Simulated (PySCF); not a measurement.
An unknown is described by computed data only.

Formula: C9H19InN2.

| Item | Value |
| --- | --- |
| Polarisability | 170.1 au [PBE0/def2-SVPD] |
| 1H NMR | chemical shifts (computed TMS as zero) by class: 4.44 (1 H), 2.91 (6 H), 1.82 (6 H), -0.29 (6 H) ppm [GIAO KT2/pcSseg-1 (def2-TZVP on In)] |
| UV, first state | lowest singlet excitation: 3.96 eV (313 nm, f = 0.239) [TDDFT PBE0/def2-SVPD] |
| 13C NMR | chemical shifts (computed TMS as zero) by class: 158.7 (2 C), 93.7 (1 C), 39.1 (2 C), 22.6 (2 C), -11.8 (2 C) ppm [GIAO KT2/pcSseg-1 (def2-TZVP on In)] |
| NMR, other nuclei | isotropic shieldings of nuclei other than C and H, by class: 82 (2 N) ppm [GIAO KT2/pcSseg-1 (def2-TZVP on In)] |
| Dipole | 1.84 D [PBE0/def2-SVPD] |
| Rotational structure | rotational constants A, B, C: 0.722, 0.634, 0.409 GHz [PBE0-D3(BJ)/def2-SVP] |

The electronic properties come from PySCF, for the isolated species, density fitting. Levels stand in brackets. NMR shifts are as computed; neighbouring signals can stand in another order in a measured spectrum. Isolated species at its PBE0-D3(BJ)/def2-SVP geometry (one conformer only). Atoms past krypton carry effective core potentials; spin–orbit coupling is left out. NMR classes are plain means over equivalent atoms (diastereotopic ones count apart unless rotation or inversion swaps them), as if these changed places fast.

Question: Propose a structure and show how it fits.

Answer: 9 carbons fall into 5 classes; from least to most shielded: carbon bonded to 2 C and N (158.7 ppm, 2 C), carbon bonded to 2 C and H (93.7 ppm), carbon bonded to N and 3 H (39.1 ppm, 2 C), carbon bonded to C and 3 H (22.6 ppm, 2 C), carbon bonded to In and 3 H (-11.8 ppm, 2 C). Hydrogen classes from least to most shielded: 1 H on a carbon bonded to 2 C and H (4.44 ppm), 6 H on 2 like atoms (carbon bonded to N and 3 H) (2.91 ppm), 6 H on 2 like atoms (carbon bonded to C and 3 H) (1.82 ppm, a mean of values up to 0.7 ppm apart in this geometry), 6 H on 2 like atoms (carbon bonded to In and 3 H) (-0.29 ppm). The other shieldings belong to: 82 ppm, nitrogen bonded to 2 C and In. By its constants the optimised geometry is an asymmetric top. Structure: InMe2(nacnacMe), `CC1=CC(C)=[N](C)->[In]([CH3])([CH3])[N]1C`. The assignments are read from this structure; whether some other isomer fits the data as well wasn't checked. NMR values of atoms bound to In lack the spin–orbit term that these neighbours bring.

Wall times with 31 atoms in the input: KT2/pcSseg-1 In:def2-TZVP NMR shielding, 2.5 min; TDDFT PBE0/def2-SVPD, 3 min; PBE0-D3(BJ)/def2-SVP geometry optimisation, 7.9 min. They ran on 2 threads of Intel Xeon Platinum 8259CL. Each time covers all that its run computed. The hosts were shared with other jobs.
